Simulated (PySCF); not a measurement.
Compound: [RuCp(CO)2(PH3)]+, C₇H₈O₂PRu (charge +1 and singlet state).
Structure used (PBE0-D3(BJ)/def2-SVP), in Å, numbered top down from 1:
```xyz
19
C7H8O2PRu angstrom
Ru     0.1316    0.2826   -0.3504
C     -1.1073    0.3210    1.5103
C     -0.0920    1.3320    1.5993
C      1.1754    0.6908    1.5726
C      0.9590   -0.7244    1.4662
C     -0.4490   -0.9407    1.4453
H     -2.1836    0.4843    1.5473
H     -0.2632    2.4045    1.6919
H      2.1432    1.1874    1.6419
H      1.7289   -1.4948    1.4645
H     -0.9424   -1.9123    1.3987
C      1.7007    0.4197   -1.3971
O      2.6711    0.5118   -1.9827
C     -0.7191    1.6489   -1.3422
O     -1.2389    2.4982   -1.8915
P     -0.7140   -1.3338   -1.7776
H     -2.0854   -1.6569   -1.6386
H     -0.1329   -2.6225   -1.7018
H     -0.6449   -1.1023   -3.1717
```

The closed-shell ground state was solved at several levels (PySCF, density fitting, gas phase). Atoms past krypton carry effective core potentials; spin–orbit coupling is left out.

```
                             level  basis functions  total energy (Eh)  HOMO (eV)  LUMO (eV)  gap (eV)
wB97X-D/pcSseg-1 (def2-TZVP on Ru)              257          -857.9539     -13.53      -3.77      9.76
   PBE0/pcSseg-1 (def2-TZVP on Ru)              257          -857.4755     -11.78      -5.54      6.24
```

(1) Estimate the row for CAM-B3LYP/def2-SVPD, a basis of 308 functions; the other rows only guide the guess.

(2) Over all these levels, which gives the widest orbital gap and which the narrowest?

Results:

(1) Total energy -857.4693 Eh, HOMO -12.98 eV, LUMO -4.38 eV, gap 8.60 eV.

(2) wB97X-D/pcSseg-1 (def2-TZVP on Ru) (range-separated hybrid) has the widest, 9.76 eV, and PBE0/pcSseg-1 (def2-TZVP on Ru) (global hybrid, 25 % exact exchange) the narrowest, 6.24 eV. The two share the basis. From the narrowest to the widest the HOMO moves by -1.75 eV and the LUMO by +1.77 eV.

The pairwise dispersion term of wB97X-D wasn't added to the energies; at a given geometry it leaves orbitals and properties as they are.

Wall-clock times with 19 atoms in the input: PBE0/pcSseg-1 Ru:def2-TZVP NMR shielding, 3.1 min; wB97X-D/pcSseg-1 Ru:def2-TZVP NMR shielding, 3.2 min; TDDFT CAM-B3LYP/def2-SVPD, 6.1 min. They ran on one thread of Arm Neoverse N1. The times give a sense of scale, and aren't a controlled comparison. The hosts were shared, so the times are rough.
